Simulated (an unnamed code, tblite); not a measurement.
Removing and adding an electron: Ru(C5H4Me)(CO)2(GeH3) (C₈H₁₀GeO₂Ru). Total charge 0; singlet. Geometry: r2SCAN-D4/def2-SVP. The unnamed code, gas phase; energy differences of separate SCF runs; the oxidised species was run as a doublet alone; the reduced species was run as a doublet alone.

```xyz
22

Ru   -0.659   -0.198   -0.092
C     1.095    0.739    1.041
C     1.115    2.094    1.674
C     0.746   -0.492    1.674
C     0.948   -1.564    0.733
C     1.433   -0.994   -0.480
C     1.507    0.423   -0.306
H     0.883    2.882    0.943
H     2.117    2.305    2.086
H     0.390    2.161    2.497
H     0.398   -0.600    2.701
H     0.782   -2.624    0.922
H     1.701   -1.543   -1.384
H     1.851    1.142   -1.049
C    -1.586    1.340   -0.545
O    -2.123    2.329   -0.814
C    -2.208   -1.030    0.495
O    -3.155   -1.562    0.894
Ge   -1.229   -1.045   -2.345
H    -0.956   -2.565   -2.452
H    -0.352   -0.370   -3.429
H    -2.698   -0.830   -2.764
```

In the def2 sets Ru takes a core potential; there is no spin–orbit coupling. The xTB rows come from tblite. HOMO above LUMO, or a gap near zero within one spin, warns that the state may not be the lowest or that an electron is smeared out.

```tsv
level	−HOMO (eV)	vertical IE (eV)	−LUMO (eV)	vertical EA (eV)	HOMO–LUMO gap (eV)	IE − EA (eV)	remarks
GFN2-xTB	10.22	12.75	7.26	4.67	2.96	8.08	–
PBE0-D4/def2-SVP	6.69	8.24	0.80	-0.63	5.89	8.87	HOMO above zero (-1 doublet)
```

(1) Estimate the rows for GFN1-xTB, PBE-D4/def2-SVP.

## Answers

(1) 
```json
{"level": "GFN1-xTB", "−HOMO (eV)": "11.47", "vertical IE (eV)": "13.65", "−LUMO (eV)": "8.33", "vertical EA (eV)": "–", "HOMO–LUMO gap (eV)": "3.14", "IE − EA (eV)": "–", "remarks": "–"}
{"level": "PBE-D4/def2-SVP", "−HOMO (eV)": "5.64", "vertical IE (eV)": "8.02", "−LUMO (eV)": "1.75", "vertical EA (eV)": "-0.55", "HOMO–LUMO gap (eV)": "3.89", "IE − EA (eV)": "8.57", "remarks": "HOMO above zero (-1 doublet), gap within one spin near zero (-1 doublet)"}
```

   A HOMO above zero means that the electron is unbound at that level or that self-interaction error raises the level; the energy of removing that electron tells which. Raw xTB energy differences between charge states are shifted by several eV; the methods need an empirical correction for them. Sets without diffuse functions give affinities that are too small. A negative affinity means that the extra electron isn't bound; its size then hangs on the basis.

Wall time of the runs with 22 atoms in the input: PBE-D4/def2-SVP single point in the unnamed code (3 runs), 5 to 17 s each on 4 threads; PBE0-D4/def2-SVP single point in the unnamed code (3 runs), 9.5 to 31 s each on 4 threads. They ran on Arm Neoverse V2. The times give a sense of scale, and aren't a controlled comparison. The hosts were shared with other jobs. The unnamed code was a development build.
